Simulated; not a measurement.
Values are calculated unless marked as measured or tabulated.
Mn+, 24 electrons, occupied as [Ar] 3d(up 4, down 1) 4s(up 0.5, down 0.5) (fractional occupations, a model configuration). Level of theory: scalar-relativistic Kohn-Sham, LDA (Slater exchange, Perdew-Wang correlation), spin-polarised, spherical densities, point nucleus (a radial shooting solver on a logarithmic mesh with Libxc functionals).

Radial electron density D(r) = 4 pi r^2 rho(r):

```
   r/bohr * D(r) (the largest magnitude, 32.3, reaches the edge; | marks zero)
 0.006741 |       *
 0.008778 |           *
  0.01152 |                 *
    0.015 |                        *
  0.01969 |                                 *
  0.02564 |                                         *
  0.03366 |                                                *
  0.04383 |                                                  *
  0.05753 |                                               *
  0.07491 |                                         *
  0.09832 |                                       *
    0.128 |                                            *
    0.168 |                                                     *
   0.2188 |                                                      *
   0.2872 |                                        *
    0.374 |                        *
   0.4909 |                   *
   0.6392 |                       *
    0.839 |                       *
    1.093 |               *
    1.434 |       *
    1.867 |  *
    2.451 | *
    3.192 |*
    4.189 *
    5.455 *
     7.16 *
```

D(r) has 3 maxima, at r = 0.0424, 0.196, 0.732 bohr, and minima at 0.0937, 0.468 bohr, inside which lie 2.13, 10.60 electrons.

Timing: the calculation behind this took 0.2 s on one thread (processor not recorded).
